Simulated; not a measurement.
Reaction (cleavage of the Ge–B bond): `OC1N[B]1[GeH3]` + `BNC` → `B[N](C)[GeH3]` + `OC1BN1`

Program: an electronic-structure code. Geometries: PBE0-D4/def2-TZVP. ΔE: electronic, gas phase. CCSD(T)/CBS is the MP2 limit (def2-TZVPP, def2-QZVPP) plus CCSD(T) − MP2 in def2-TZVPP, frozen cores. DFT in def2-TZVPP. For Ge outer-core shells are correlated without core-valence functions, which leaves a few kJ/mol of doubt a bond. Scalar relativity is left out up to krypton. Each species was taken in one conformer, which may not be the lowest.

| level | ΔE (kJ/mol) |
| --- | --- |
| B2PLYP | 11.5 |
| r2SCAN | 18.3 |
| PBE0 | 23.3 |
| HF/def2-TZVPP | 3.4 |
| MP2/def2-TZVPP | 5.1 |
| SCS-MP2/def2-TZVPP | 3.7 |
| CCSD/def2-TZVPP | 9.5 |
| SCS-MP2/def2-QZVPP | 4.2 |

Question: What does CCSD(T)/CBS give? (Estimate.)

Answer: Computed: +11.7 kJ/mol. The listed levels differ from it by -0.2, 6.6, 11.6, -8.3, -6.6, -8.0, -2.2, -7.5 kJ/mol.

Largest T1 diagnostic among the species: 0.013.

From PBE to PBE0 (25 % exact exchange), in def2-TZVPP and without D4, ΔE moves by −3.3 kJ/mol. The D4 term adds −5.1 kJ/mol with B3LYP and −2.5 kJ/mol with PBE0; it sums over pairs of atoms, weighted by their polarisabilities, and B3LYP, whose exchange is more repulsive, gets the larger term.

B3LYP here is the variant with VWN-RPA as its local correlation; programs differ in this.

CCSD(T)/CBS has its own doubt, a few kJ/mol and more with outer-core shells, so smaller differences from it don't rank the levels.

Wall times of runs on species here (8 to 12 atoms): PBE0-D4/def2-TZVPP single point (4 runs), 0.85 to 4.4 s each on 2 to 4 threads; PBE0-D4/def2-TZVP vibrational analysis (3 runs), 28 to 66 s each on 2 to 4 threads, plus one NVIDIA H100 GPU for one of the runs. They ran on AMD EPYC 7R13 or Arm Neoverse V2. The hosts and some GPUs were shared with other jobs. The program was a development build.
